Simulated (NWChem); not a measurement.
```csv
,SMILES,formula,geometry optimised at
A,[GeH3][Mg][OH],MgGeH4O,B3LYP/6-31G* (spherical d)
B,C[Te]I,CH3ITe,PBE-D3(BJ)/def2-SVP
C,[Bi]([OH])([OH])[Cl],BiH2O2Cl,PBE0/def2-SVP
D,O[SiH](O)[SeH],SiH4SeO2,PBE0/def2-SVP
```

Rank by vertical ionisation energy (ΔSCF), lowest first, as NWChem gives it at B3LYP/def2-SVP; def2 core potentials past Kr. Flexible species stand in one conformer each, which need not be the lowest.

B (8.05 eV), A (9.28 eV), D (9.52 eV), C (10.20 eV)
